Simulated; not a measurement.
A nudged elastic band was laid between two geometries of BF3 + H4Si (9 atoms, charge 0, multiplicity 1).

Computed with an electronic-structure code, UKS B3LYP-D4/def2-SVP.

```json
{
 "movable images": "5",
 "climbing image": "yes",
 "spring": "5.0 eV/Å²",
 "optimiser": "quadratic models (default)",
 "start path": "through a guess of the saddle point",
 "force threshold": "0.03 eV/Å",
 "iteration limit": "60",
 "end points": "relaxed"
}
```

Initial state:

```xyz
9
Properties=species:S:1:pos:R:3
B -0.508 0.959 -1.613
F 0.540 1.658 -1.987
F -0.825 -0.148 -2.246
F -1.260 1.384 -0.619
H 1.091 -0.106 0.154
Si 0.405 -0.773 1.301
H 0.037 0.256 2.311
H -0.818 -1.460 0.801
H 1.338 -1.769 1.898
```

Final state:

```xyz
9
Properties=species:S:1:pos:R:3
B -0.759 0.172 -0.697
F 1.459 1.355 -0.757
F -0.300 -0.292 -1.865
F -1.642 1.151 -0.782
H 1.548 0.835 -1.524
Si -0.181 -0.645 1.070
H 0.073 0.425 2.076
H -1.254 -1.544 1.598
H 1.056 -1.456 0.880
```

Which bonds break or form, and what moves?

Bonds broken: B1–F2, H5–Si6. Bonds formed: B1–Si6, F2–H5. BF3 + H4Si becomes BF2H3Si + FH.

Give the energies along the band, and the barrier.

The run converged. The highest image is number 3 of 0 to 6, 266.0 kJ/mol above the first end and 97.0 kJ/mol above the last; the last end lies 169.0 kJ/mol above the first. Neighbouring images differ by up to 2.4 eV, so the band resolves the path poorly. A vibrational analysis at the climbing image gives one clearly imaginary mode, 1119i cm⁻¹: a first-order saddle point. The orbitals stay closed-shell, which can raise the energy where a bond breaks towards radicals; this wasn't checked here.

```csv
image,path coordinate (Å),energy (kJ/mol),B1–F2 (Å),H5–Si6 (Å),B1–Si6 (Å)
0,0.00,0.0,1.31,1.49,3.51
1,0.93,1.0,1.31,1.49,3.42
2,1.85,33.2,1.33,1.50,2.81
3,2.77,266.0,1.65,1.96,2.21
4,3.61,196.8,2.16,2.55,2.05
5,4.45,173.0,2.43,3.10,2.03
6,5.29,169.0,2.51,3.45,2.03
```

What is the geometry of the highest image?


```xyz
9
Properties=species:S:1:pos:R:3
B -0.406 0.411 -0.935
F 0.952 1.310 -1.205
F -0.489 -0.493 -1.911
F -1.416 1.258 -0.737
H 0.929 0.682 -0.286
Si 0.119 -0.584 0.966
H 0.241 0.294 2.164
H -1.175 -1.321 1.018
H 1.245 -1.558 0.925
```

Time of the run: 6 min on 2 threads of Arm Neoverse V2 (shared host), peak memory 0.26 GiB.
